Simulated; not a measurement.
The numbers below are computed, except where a source is named.
Species: Og. Configuration: [Rn] 5f14 6d10 7s1 7p6 6f1 (a chosen configuration; the ground configuration is not known).

Level of theory: Dirac Kohn-Sham, LDA (Slater exchange, Perdew-Wang correlation), spin-unpolarised, spherical densities, finite nucleus; open shells fill j = l - 1/2 first; Fermi nuclear charge, rms radius 6.14 fm (estimated from 0.836 A^(1/3) + 0.57 fm) (a radial shooting solver on a logarithmic mesh with Libxc functionals).

Energy parts (hartree):
| part | energy |
|---|---|
| total | -54814.1781 |
| kinetic | 83719.9371 |
| electron-nucleus | -156831.5490 |
| Hartree | 19055.2949 |
| exchange-correlation | -757.8611 |

Orbitals (lengths in bohr, moments of r in powers of bohr; <r^-3> diverges for s and p1/2):
1s1/2: occ. 2; eigenvalue (hartree) -8136.408; <1/r> 214.6; <r> 0.008833
2s1/2: occ. 2; eigenvalue (hartree) -1699.605; <1/r> 58.83; <r> 0.03615
2p1/2: occ. 2; eigenvalue (hartree) -1667.610; <1/r> 60.76; <r> 0.02739
2p3/2: occ. 4; eigenvalue (hartree) -1125.290; <1/r> 30.63; <r> 0.04196; <r^-3> 91090
3s1/2: occ. 2; eigenvalue (hartree) -461.7909; <1/r> 20.21; <r> 0.09683
3p1/2: occ. 2; eigenvalue (hartree) -443.8093; <1/r> 20.56; <r> 0.08870
3p3/2: occ. 4; eigenvalue (hartree) -311.4481; <1/r> 12.58; <r> 0.1147; <r^-3> 25430
3d3/2: occ. 4; eigenvalue (hartree) -280.8774; <1/r> 12.47; <r> 0.09741; <r^-3> 4628
3d5/2: occ. 6; eigenvalue (hartree) -259.9467; <1/r> 11.44; <r> 0.1042; <r^-3> 2923
4s1/2: occ. 2; eigenvalue (hartree) -136.1310; <1/r> 8.504; <r> 0.2080
4p1/2: occ. 2; eigenvalue (hartree) -126.7888; <1/r> 8.520; <r> 0.2025
4p3/2: occ. 4; eigenvalue (hartree) -88.38932; <1/r> 5.817; <r> 0.2493; <r^-3> 7643
4d3/2: occ. 4; eigenvalue (hartree) -73.33566; <1/r> 5.652; <r> 0.2401; <r^-3> 1376
4d5/2: occ. 6; eigenvalue (hartree) -67.53937; <1/r> 5.279; <r> 0.2520; <r^-3> 833.7
4f5/2: occ. 6; eigenvalue (hartree) -47.86211; <1/r> 5.075; <r> 0.2307; <r^-3> 230.8
4f7/2: occ. 8; eigenvalue (hartree) -46.12676; <1/r> 4.937; <r> 0.2362; <r^-3> 206.5
5s1/2: occ. 2; eigenvalue (hartree) -37.87718; <1/r> 3.939; <r> 0.4075
5p1/2: occ. 2; eigenvalue (hartree) -33.49064; <1/r> 3.866; <r> 0.4109
5p3/2: occ. 4; eigenvalue (hartree) -22.01078; <1/r> 2.819; <r> 0.4999; <r^-3> 2282
5d3/2: occ. 4; eigenvalue (hartree) -15.49293; <1/r> 2.625; <r> 0.5221; <r^-3> 378.4
5d5/2: occ. 6; eigenvalue (hartree) -13.94071; <1/r> 2.469; <r> 0.5469; <r^-3> 224.2
5f5/2: occ. 6; eigenvalue (hartree) -6.11310; <1/r> 2.140; <r> 0.6061; <r^-3> 49.46
5f7/2: occ. 8; eigenvalue (hartree) -5.75239; <1/r> 2.083; <r> 0.6203; <r^-3> 43.57
6s1/2: occ. 2; eigenvalue (hartree) -8.36773; <1/r> 1.802; <r> 0.8057
6p1/2: occ. 2; eigenvalue (hartree) -6.63753; <1/r> 1.705; <r> 0.8443
6p3/2: occ. 4; eigenvalue (hartree) -3.88734; <1/r> 1.265; <r> 1.054; <r^-3> 519.7
6d3/2: occ. 4; eigenvalue (hartree) -1.77004; <1/r> 1.045; <r> 1.254; <r^-3> 65.47
6d5/2: occ. 6; eigenvalue (hartree) -1.50896; <1/r> 0.9754; <r> 1.332; <r^-3> 37.10
6f5/2: occ. 1; eigenvalue (hartree) -0.01574; <1/r> 0.06857; <r> 16.77; <r^-3> 0.005949
6f7/2: occ. 0; eigenvalue (hartree) -0.01571; <1/r> 0.06800; <r> 16.82; <r^-3> 0.004284
7s1/2: occ. 1; eigenvalue (hartree) -1.29220; <1/r> 0.7451; <r> 1.778
7p1/2: occ. 2; eigenvalue (hartree) -0.82199; <1/r> 0.6489; <r> 2.019
7p3/2: occ. 4; eigenvalue (hartree) -0.43653; <1/r> 0.4650; <r> 2.707; <r^-3> 64.70
7d3/2: occ. 0; eigenvalue (hartree) -0.09235; <1/r> 0.2692; <r> 4.676; <r^-3> 3.170
7d5/2: occ. 0; eigenvalue (hartree) -0.08014; <1/r> 0.2463; <r> 5.126; <r^-3> 1.692
7f5/2: occ. 0; eigenvalue (hartree) -0.00076; <1/r> 0.05092; <r> 28.36; <r^-3> 0.01134
7f7/2: occ. 0; eigenvalue (hartree) -0.00069; <1/r> 0.04936; <r> 28.70; <r^-3> 0.007518

The highest occupied level is 6f5/2 at -0.428 eV. The configuration is held as typed, so some empty levels lie below it. The density falls to 0.001 e/bohr^3 at r = 4.56 bohr. The electron density at the nucleus is 6.072e+07 e/bohr^3. Summed over all electrons, <r^2> = 397.4 bohr^2, which gives a Langevin (diamagnetic) susceptibility term of -315 x 10^-6 cm^3/mol.

The calculation behind this took 0.35 s on one thread of Arm Neoverse N1. The host was shared with other jobs.
